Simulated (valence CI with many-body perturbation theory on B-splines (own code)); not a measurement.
# Fr LVII: electric-dipole lines

Method: configuration interaction combined with many-body perturbation theory (CI+MBPT): three valence electrons over a frozen Dirac-Fock core [Ar] 3d10, radial functions for each j: 11 s, 11 p, 9 d, 7 f, 5 g, 2 h, 1 i, with the one-electron correlation potential Σ1, the two-electron term Σ2, the three-electron term Σ3, Breit, model QED; selected CI, second order for the rest (own B-spline code, finite nucleus).

The last digits are not significant, and no measured levels were compared; by estimate large intervals hold to a few tenths of a per cent, small ones and those within an open d or f shell to about a per cent.

Lines 51 to 100 of 282 in falling wavelength, among levels below 8186.8 × 10³ cm⁻¹, chosen from the strongest by gf and those to the six lowest levels. Wavelengths and rates use the calculated energies. Electric multipoles are in the length gauge, E1 and E2 with the static RPA response of the core. Weak lines are less certain than strong ones. Lines between different terms over intervals too small for the method are left out, as are lines whose strength nearly cancels. Where a level lies close to another of its J and parity, the split of strength between their lines is uncertain. The highest levels of a list are the least certain.

Levels are named by their leading jj configuration (3d3/2^4 stands for four electrons in 3d with j = 3/2), which in mixed levels can hold well under half, so a name can repeat and another be missing. Letters in brackets count levels of one name in rising energy.

```csv
λ vac (Å),Upper,Lower,A (s⁻¹),log gf,Branch %
84.84,(4p1/2 4p3/2^2) J=3/2,(4s 4p3/2^2) J=5/2,7.03e+10,-0.52,2.0
84.74,(4p1/2 4p3/2 4d5/2) J=5/2 [b],(4s 4p3/2 4d5/2) J=7/2 [a],3.83e+10,-0.61,1.4
84.61,(4p1/2^2 4p3/2) J=3/2,(4s 4p1/2 4p3/2) J=5/2,9.76e+10,-0.38,8.6
83.98,(4p1/2 4p3/2^2) J=5/2,(4s 4p3/2^2) J=5/2,4.41e+10,-0.55,1.8
82.83,(4p1/2 4p3/2 4d5/2) J=9/2,(4s 4p3/2 4d5/2) J=9/2,4.35e+10,-0.35,3.8
82.42,(4p1/2 4p3/2 4d3/2) J=5/2 [b],(4s 4p3/2 4d3/2) J=7/2,7.51e+10,-0.34,1.5
80.94,(4p1/2^2 4d3/2) J=3/2,(4s 4p1/2 4d3/2) J=3/2 [a],2.72e+10,-0.97,12.3
80.87,(4p1/2 4p3/2 4d3/2) J=3/2 [b],(4s 4p3/2 4d3/2) J=5/2 [a],4.77e+10,-0.73,0.9
78.71,(4p1/2^2 4p3/2) J=3/2,(4s 4p1/2 4p3/2) J=3/2 [a],2.52e+10,-1.03,2.2
71.65,(4s 4p1/2 4d3/2) J=3/2 [a],(4s 4p1/2 4p3/2) J=3/2 [b],2.78e+10,-1.07,19.8
67.70,(4s 4p1/2 4d3/2) J=5/2,(4s 4p1/2 4p3/2) J=3/2 [b],5.01e+09,-1.68,7.6
67.11,(4p1/2 4p3/2 4d3/2) J=5/2 [a],(4p1/2 4p3/2^2) J=5/2,4.07e+10,-0.78,2.9
65.99,(4s 4p1/2 4d3/2) J=3/2 [a],(4s 4p1/2 4p3/2) J=5/2,9.30e+09,-1.61,6.6
63.74,(4p1/2^2 4d3/2) J=3/2,(4p1/2^2 4p3/2) J=3/2,5.95e+10,-0.84,26.9
62.62,(4s 4p1/2 4d3/2) J=5/2,(4s 4p1/2 4p3/2) J=5/2,3.92e+10,-0.86,59.2
62.35,(4s 4p1/2 4d3/2) J=3/2 [a],(4s 4p1/2 4p3/2) J=3/2 [a],1.04e+10,-1.62,7.4
62.14,(4s 4p1/2 4d3/2) J=1/2,(4s 4p1/2 4p3/2) J=3/2 [b],4.07e+09,-2.33,0.1
61.36,(4s 4p1/2 4d3/2) J=3/2 [b],(4s 4p1/2 4p3/2) J=3/2 [b],1.17e+10,-1.58,0.3
59.33,(4s 4p1/2 4d3/2) J=5/2,(4s 4p1/2 4p3/2) J=3/2 [a],1.75e+09,-2.26,2.6
59.29,(4s^2 4d3/2) J=3/2,(4s^2 4p3/2) J=3/2,1.82e+10,-1.42,0.5
57.16,(4s 4p1/2 4d3/2) J=3/2 [b],(4s 4p1/2 4p3/2) J=5/2,1.48e+09,-2.54,0.0
55.02,(4s 4p1/2 4d3/2) J=1/2,(4s 4p1/2 4p3/2) J=3/2 [a],1.23e+10,-1.95,0.3
54.70,(4s 4p1/2 4f7/2) J=5/2,(4s 4p1/2 4d5/2) J=3/2,3.24e+11,-0.06,70.3
54.58,(4s 4p1/2 4f7/2) J=7/2 [b],(4s 4p1/2 4d5/2) J=5/2 [b],2.53e+11,-0.04,72.6
54.40,(4s 4p1/2 4d3/2) J=3/2 [b],(4s 4p1/2 4p3/2) J=3/2 [a],2.84e+10,-1.30,0.7
54.19,(4s 4p1/2 4f7/2) J=5/2,(4s 4p1/2 4d5/2) J=5/2 [b],5.88e+10,-0.81,12.8
53.91,(4s^2 4f7/2) J=7/2,(4s^2 4d5/2) J=5/2,3.21e+11,0.05,96.9
53.68,(4p1/2^2 4f7/2) J=7/2,(4p1/2^2 4d5/2) J=5/2,2.59e+11,-0.05,56.5
53.67,(4s 4p1/2 4f7/2) J=7/2 [a],(4s 4p1/2 4d5/2) J=5/2 [a],3.02e+11,0.02,96.2
53.50,(4s 4p1/2 4f7/2) J=9/2,(4s 4p1/2 4d5/2) J=7/2,2.51e+11,0.03,87.1
53.47,(4s 4p1/2 4d5/2) J=5/2 [a],(4s 4p1/2 4p3/2) J=3/2 [b],7.29e+09,-1.73,1.1
52.83,(4s 4p1/2 4f7/2) J=7/2 [b],(4s 4p1/2 4d5/2) J=7/2,4.87e+10,-0.79,14.0
52.80,(4s 4p3/2 4d5/2) J=3/2 [a],(4s 4p3/2^2) J=3/2,1.84e+11,-0.51,17.2
50.63,(4p1/2 4p3/2 4d5/2) J=3/2 [a],(4p1/2 4p3/2^2) J=3/2,2.82e+11,-0.36,14.2
50.60,(4p1/2 4p3/2 4d5/2) J=5/2 [a],(4p1/2 4p3/2^2) J=5/2,2.67e+11,-0.21,14.8
50.25,(4s 4p1/2 4d5/2) J=5/2 [a],(4s 4p1/2 4p3/2) J=5/2,2.10e+10,-1.32,3.2
50.19,(4s 4p1/2 4d5/2) J=3/2,(4s 4p1/2 4p3/2) J=1/2,4.27e+11,-0.19,44.3
50.14,(4s 4p1/2 4d5/2) J=5/2 [b],(4s 4p1/2 4p3/2) J=3/2 [b],3.98e+11,-0.05,68.7
49.71,(4s 4p1/2 4d5/2) J=3/2,(4s 4p1/2 4p3/2) J=3/2 [b],1.35e+11,-0.70,14.0
49.37,(4p1/2^2 4d5/2) J=5/2,(4p1/2^2 4p3/2) J=3/2,4.60e+11,0.00,73.1
49.34,(4p1/2 4p3/2 4d5/2) J=3/2 [b],(4p1/2 4p3/2^2) J=1/2,3.08e+11,-0.35,9.6
49.20,(4s 4p3/2 4d5/2) J=5/2 [a],(4s 4p3/2^2) J=5/2,4.61e+11,0.00,46.9
49.10,(4p1/2 4p3/2 4d5/2) J=1/2,(4p1/2 4p3/2^2) J=1/2,7.18e+11,-0.29,38.1
48.99,(4s 4d3/2^2) J=3/2,(4p1/2 4p3/2^2) J=1/2,2.00e+11,-0.54,4.2
48.88,(4s 4p3/2 4d5/2) J=1/2,(4s 4p3/2^2) J=1/2,7.77e+11,-0.25,72.4
48.73,(4s 4p3/2 4d5/2) J=3/2 [b],(4s 4p3/2^2) J=3/2,1.00e+11,-0.85,3.4
48.70,(4s 4p1/2 4d5/2) J=7/2,(4s 4p1/2 4p3/2) J=5/2,4.91e+11,0.15,94.4
48.51,(4s^2 4d5/2) J=5/2,(4s^2 4p3/2) J=3/2,6.39e+11,0.13,100.0
48.19,(4p1/2 4p3/2 4d5/2) J=7/2 [b],(4p1/2 4p3/2^2) J=5/2,9.43e+11,0.42,44.9
48.11,(4s 4p1/2 4d5/2) J=5/2 [a],(4s 4p1/2 4p3/2) J=3/2 [a],6.21e+11,0.11,95.2
```

Cost: the run behind this needed 3.6 min on one thread of Intel Xeon Platinum 8259CL (Skylake/Cascade Lake). The host was shared with other jobs.
